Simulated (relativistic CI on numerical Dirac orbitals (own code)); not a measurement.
# Inner-shell lines of Rh XXXI

Calculated at this level of theory: Dirac-Coulomb-Breit CI, KLI orbitals optimised for each configuration, model QED (radiative potential, 1s self-energy scaled to tabulated hydrogen-like ionisation energies), unscaled Slater integrals (own radial code, finite nucleus).

Configuration list (outside the closed core 1s2 2s2): 2p⁶3s²3p³, 2p⁵3s²3p³3d, 2p⁵3s²3p³4s, 2p⁵3s²3p³4d, 2p⁶3s3p⁴, 2p⁵3s3p⁴4s. Levels of other configurations are missing.

The table holds the strongest lines. The upper levels have an inner-shell vacancy. Auger decay, open to those above the ionisation limit, is not computed, and radiative decays to configurations outside the model are missing too. Absolute energies can be off by a few tenths of a per cent, so close lines can change order. LS names give the leading component, which can be well under half, for lower levels too. Brackets number the levels in order of energy.

```csv
λ (Å),Upper,Lower,A (s⁻¹),gA (s⁻¹)
4.2494,2p⁵3s²3p³3d ⁴D3/2 [46],2p⁶3s²3p³ ⁴S°3/2 [1],1.05e+14,4.19e+14
4.2465,2p⁵3s²3p³3d ²F7/2 [98],2p⁶3s²3p³ ²D°5/2 [3],5.32e+13,4.26e+14
4.2399,2p⁵3s²3p³3d ⁴P5/2 [97],2p⁶3s²3p³ ²D°3/2 [2],7.79e+13,4.67e+14
4.2385,2p⁵3s²3p³3d ²D5/2 [138],2p⁶3s²3p³ ²P°3/2 [5],1.61e+14,9.65e+14
4.23818,2p⁵3s²3p³3d ²F7/2 [106],2p⁶3s²3p³ ²D°5/2 [3],5.23e+13,4.19e+14
4.2381,2p⁵3s²3p³3d ²D3/2 [139],2p⁶3s²3p³ ²P°3/2 [5],1.06e+14,4.25e+14
4.23519,2p⁵3s²3p³3d ²D5/2 [107],2p⁶3s²3p³ ²D°5/2 [3],5.95e+13,3.57e+14
4.23099,2p⁵3s²3p³3d ²D5/2 [111],2p⁶3s²3p³ ²D°5/2 [3],5.91e+13,3.54e+14
4.22848,2p⁵3s²3p³3d ²F7/2 [112],2p⁶3s²3p³ ²D°5/2 [3],8.13e+13,6.50e+14
4.22529,2p⁵3s²3p³3d ²D3/2 [141],2p⁶3s²3p³ ²P°3/2 [5],1.12e+14,4.49e+14
4.06739,2p⁵3s²3p³3d ²D5/2 [175],2p⁶3s²3p³ ²D°5/2 [3],7.29e+13,4.37e+14
4.06429,2p⁵3s²3p³3d ⁴P5/2 [150],2p⁶3s²3p³ ⁴S°3/2 [1],7.91e+13,4.74e+14
4.06126,2p⁵3s²3p³3d ²F7/2 [179],2p⁶3s²3p³ ²D°5/2 [3],8.26e+13,6.61e+14
4.05853,2p⁵3s²3p³3d ⁴P3/2 [154],2p⁶3s²3p³ ⁴S°3/2 [1],1.31e+14,5.25e+14
4.05577,2p⁵3s²3p³3d ²D3/2 [192],2p⁶3s²3p³ ²P°1/2 [4],1.07e+14,4.27e+14
4.0493,2p⁵3s²3p³3d ²G7/2 [190],2p⁶3s²3p³ ²D°5/2 [3],5.40e+13,4.32e+14
4.04209,2p⁵3s²3p³3d ²P3/2 [213],2p⁶3s²3p³ ²P°3/2 [5],9.17e+13,3.67e+14
4.03825,2p⁵3s²3p³3d ²D5/2 [214],2p⁶3s²3p³ ²P°3/2 [5],1.01e+14,6.04e+14
4.03689,2p⁵3s²3p³3d ²D5/2 [194],2p⁶3s²3p³ ²D°5/2 [3],7.59e+13,4.56e+14
3.38022,2p⁵3s²3p³4d ²F7/2 [337],2p⁶3s²3p³ ²D°5/2 [3],4.63e+13,3.71e+14
```

Run time: the calculation behind this took 0.85 s of wall time on one thread (processor not recorded).
